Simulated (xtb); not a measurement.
C₂H₅Te, charge +1, singlet, at a GFN2-xTB geometry (a state made from the parent by changing its charge), atoms displaced at random by about 0.06 Å a coordinate; GFN2-xTB run with xtb 6.7.1.

Starting point, a job that works:

Input for xtb:
```
$ xtb mol.xyz --gfn 2 --chrg 1 --uhf 0 --ohess --json

# file mol.xyz
8

C      1.67934965    -0.05068420    -0.63660726
Te    -0.11050512     0.00834852     0.39128941
C     -1.47169253     0.30626887    -1.19471820
H      2.67848921    -0.21402822    -0.23624992
H      1.74351194     0.11151006    -1.75054056
H     -2.04859177     1.21343395    -1.01616895
H     -0.90644098     0.30355713    -2.27572668
H     -2.14234268    -0.56710937    -1.16022075
```

It converges to -9.38786 Eh.

Edit:
```diff
-$ xtb mol.xyz --gfn 2 --chrg 1 --uhf 0 --ohess --json
+$ xtb mol.xyz --gfn 3 --chrg 1 --uhf 0 --ohess --json
```

### Question
Predict the outcome of the edited job.

### Answer
--gfn 3 names no method. The program accepts it and gives the same energy as the correct input, -9.38786 Eh, so here the slip does no harm.

Edit:
```diff
-$ xtb mol.xyz --gfn 2 --chrg 1 --uhf 0 --ohess --json
+$ xtb mol.xyz --gfn 2 --chrg 1 --uhf 0 --ohess --charge=0 --json
```

### Question
What does the program do after this edit?

### Answer
An option is misspelt. The program ignores the option; the run is otherwise unchanged.

Edit:
```diff
-$ xtb mol.xyz --gfn 2 --chrg 1 --uhf 0 --ohess --json
+$ xtb mol.xyz --gfn 2 --chrg 1 --uhf 0 --ohess --alpb c2cl2 --json
```

### Question
What happens when this is run?

### Answer
The solvent name is misspelt. The program stops before any SCF cycle: `-1- solv_model_loadInternalParam: solvent: 'c2cl2' is not parametrized`.
